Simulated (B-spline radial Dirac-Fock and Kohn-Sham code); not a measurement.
# Form factor and incoherent scattering function of Md³⁶⁺

System: mendelevium as Md³⁶⁺, [Kr] 4d10 4f14 5s2 5p3.

Input of the calculation (task.json; shells as n, l, electrons):

```json
{"items": [{
  "Z": 101,
  "q": 36,
  "cfg": [[1, 0, 2], [2, 0, 2], [2, 1, 6], [3, 0, 2], [3, 1, 6], [3, 2, 10], [4, 0, 2], [4, 1, 6], [4, 2, 10], [4, 3, 14], [5, 0, 2], [5, 1, 3]],
  "A": 258,
  "rrms": 5.8921,
  "do": ["scatter"],
  "s": [0.0, 0.06, 0.08, 0.1, 0.13, 0.16, 0.2, 0.25, 0.31, 0.39, 0.48, 0.61, 0.76, 0.95, 1.19, 1.49, 1.86, 2.33, 2.91, 3.65, 4.56, 5.71, 7.15],
  "pz": [0, 0.1, 0.2, 0.3, 0.4, 0.5, 0.6, 0.8, 1.0, 1.2, 1.4, 1.6, 1.8, 2.0, 2.5, 3.0, 4.0, 5.0, 7.0, 10.0, 15.0, 20.0, 30.0, 40.0, 60.0, 100.0],
  "hv_scatter": [1000, 8047.8, 10000, 20000, 50000, 100000, 200000, 500000]
}]}
```

Launch: `python xray_run.py task.json out`

Method: Dirac-Fock densities. Computed with a radial B-spline solver. f₀ is the Fourier transform of the spherical electron density, S the Waller-Hartree incoherent function, and s = sin θ/λ.

| s (Å⁻¹) | f₀ | S |
| --- | --- | --- |
| 0 | 65.000 | 0.000 |
| 0.06 | 64.862 | 0.118 |
| 0.08 | 64.756 | 0.208 |
| 0.1 | 64.619 | 0.324 |
| 0.13 | 64.359 | 0.544 |
| 0.16 | 64.033 | 0.816 |
| 0.2 | 63.501 | 1.256 |
| 0.25 | 62.686 | 1.917 |
| 0.31 | 61.503 | 2.849 |
| 0.39 | 59.623 | 4.274 |
| 0.48 | 57.167 | 6.037 |
| 0.61 | 53.183 | 8.714 |
| 0.76 | 48.283 | 11.791 |
| 0.95 | 42.155 | 15.488 |
| 1.19 | 35.202 | 19.730 |
| 1.49 | 28.218 | 24.359 |
| 1.86 | 22.071 | 29.244 |
| 2.33 | 17.247 | 34.625 |
| 2.91 | 14.016 | 40.346 |
| 3.65 | 11.420 | 45.881 |
| 4.56 | 8.732 | 50.342 |
| 5.71 | 6.361 | 54.049 |
| 7.15 | 4.969 | 57.143 |

f₀ starts at the number of electrons, 65, and has fallen to half at s ≈ 1.31 Å⁻¹. The sum of ⟨r²⟩ over the electrons is 5.194 bohr².
